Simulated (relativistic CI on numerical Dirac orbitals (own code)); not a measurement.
# Slater and spin-orbit integrals, Cn XIII

Computed by Dirac-Coulomb-Breit CI, KLI orbitals optimised for each configuration, model QED (radiative potential, 1s self-energy scaled to tabulated hydrogen-like ionisation energies up to Z = 110 and extrapolated), unscaled Slater integrals (own radial code, finite nucleus).

Slater integrals F^k, G^k are unscaled and averaged over j, outside the closed core [Xe] 4f14 5d10; ζ comes from projecting the Hamiltonian with its Breit term on Σ l·s of the shell.

- 5f14.6s2.6p5.6d: ζ(6p) = 279370, F^2(6p,6d) = 84758, G^1(6p,6d) = 94504, G^3(6p,6d) = 61270, ζ(6d) = 18207 cm⁻¹; <r>(6p) = 1.07, <r^2>(6p) = 1.278, <r>(6d) = 1.311, <r^2>(6d) = 1.911 (bohr units).
- 5f14.6s2.6p5.6f: ζ(6p) = 282310, F^2(6p,6f) = 56609, G^2(6p,6f) = 32165, G^4(6p,6f) = 23143, ζ(6f) = 1958.1 cm⁻¹; <r>(6p) = 1.067, <r^2>(6p) = 1.272, <r>(6f) = 1.71, <r^2>(6f) = 3.263 (bohr units).
- 5f13.6s2.6p6.6d: ζ(5f) = 14470, F^2(5f,6d) = 63918, F^4(5f,6d) = 34108, G^1(5f,6d) = 21274, G^3(5f,6d) = 20515, G^5(5f,6d) = 17074, ζ(6d) = 18357 cm⁻¹; <r>(5f) = 0.6912, <r^2>(5f) = 0.5502, <r>(6d) = 1.301, <r^2>(6d) = 1.882 (bohr units).

In this model ζ of a weakly bound d, f or g electron outside closed shells comes out too small, for d by up to a factor of two or three and at times with the wrong sign; that of an outer p electron is too small as well.

Averages of the first 10 configurations, taken without configuration mixing, which lowers the lowest level and can move excited configurations by several eV; other configurations of the list can lie among them:

| Configuration | Parity | States | Average energy above the lowest level (eV) |
| --- | --- | --- | --- |
| 5f14.6s2.6p6 | even | 1 | 0.0 |
| 5f14.6s2.6p5.6d | odd | 60 | 73.7 |
| 5f14.6s2.6p5.6f | even | 84 | 132.9 |
| 5f13.6s2.6p6.6d | odd | 140 | 88.9 |
| 5f14.6s.6p6.6d | even | 20 | 153.4 |
| 5f14.6s2.6p5.7s | odd | 12 | 95.5 |
| 5f13.6s2.6p6.5g | odd | 252 | 165.5 |
| 5f13.6s2.6p6.7s | odd | 28 | 111.8 |
| 5f14.6s2.6p5.6g | odd | 108 | 181.0 |
| 5f14.6s2.6p5.7p | even | 36 | 122.2 |

Timing: the run behind this needed 2.2 s (wall time) on one thread of Arm Neoverse N1. The host was shared, so the time is rough.
